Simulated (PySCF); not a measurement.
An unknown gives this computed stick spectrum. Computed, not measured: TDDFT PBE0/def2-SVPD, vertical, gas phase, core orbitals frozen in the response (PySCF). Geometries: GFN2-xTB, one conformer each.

```tsv
state	E (eV)	f	main configurations (H = HOMO, L = LUMO)
S1	7.34	0.033	H→L+1 (85%)
S2	7.43	0.388	H→L (85%)
S3	7.74	0.019	H→L+3 (44%), H→L+2 (41%)
S4	7.81	0.0021	H→L+2 (39%), H→L+3 (11%), H-2→L+1 (8%)
S5	7.97	0.0027	H-1→L (34%), H→L+3 (21%), H→L+2 (8%)
S6	7.99	0.0075	H-2→L (27%), H-3→L (15%), H-4→L (13%)
```

Question: Which structure fits? All have the formula C6H9N.
A. `C=C[C@H]1CCC=N1`
B. `[H]/N=C/C=C\C=C/C`
C. `N[C@@H]1C=C[C@H]2C[C@@H]12`
D. `C(#N)[C@@H](C)CC=C`
E. `C/N=C/C1=CCC1`

Answer: D. Its S1, at 7.34 eV, is the highest among the candidates; the nearest of the others has S1 at 5.85 eV. S1 is HOMO→LUMO+1 (85%). Löwdin shares by element: HOMO carbon 79% or more (atoms not listed hold the other 21%); LUMO carbon 66% or more, hydrogen 12% or more (atoms not listed hold the other 22%). At the same level the other candidates give, for their lowest levels:
- `N[C@@H]1C=C[C@H]2C[C@@H]12`: 5.85 eV (f 0.016); 6.33 eV (f 0.122); 6.62 eV (f 0.013); 6.80 eV (f 0.025); 7.10 eV (f 0.025); T1 4.18 eV; HOMO -6.84, LUMO 0.22 eV
- `[H]/N=C/C=C\C=C/C`: 4.23 eV (f 0.001); 4.75 eV (f 0.753); 6.08 eV (f 0.173); 6.37 eV (f 0.004); 6.41 eV (f 0.001); T1 2.60 eV; HOMO -6.61, LUMO -1.65 eV
- `C=C[C@H]1CCC=N1`: 5.31 eV (f 0.002); 6.51 eV (f 0.095); 6.71 eV (f 0.016); 6.92 eV (f 0.110); 7.02 eV (f 0.021); T1 4.42 eV; HOMO -7.32, LUMO -0.22 eV
- `C/N=C/C1=CCC1`: 4.36 eV (f 0.000); 5.54 eV (f 0.603); 6.49 eV (f 0.002); 6.77 eV (f 0.001); 6.88 eV (f 0.001); T1 3.18 eV; HOMO -6.91, LUMO -1.08 eV

Conformer computed: `[CH2:1]=[CH:2][CH2:3][C@H:4]([CH3:5])[C:6]#[N:7]`: C1–C2–C3–C4 120°, C2–C3–C4–C5 -65°.
Triplets come from the Tamm–Dancoff approximation.

Time and hardware: 5 timed runs behind this (TDDFT PBE0/def2-SVPD; inputs of 16 atoms) took 38 to 93 s of wall time each (median 53 s), on one thread of Intel Xeon at 2.7 GHz (where recorded). Some hosts were shared with other jobs, which can slow a run.
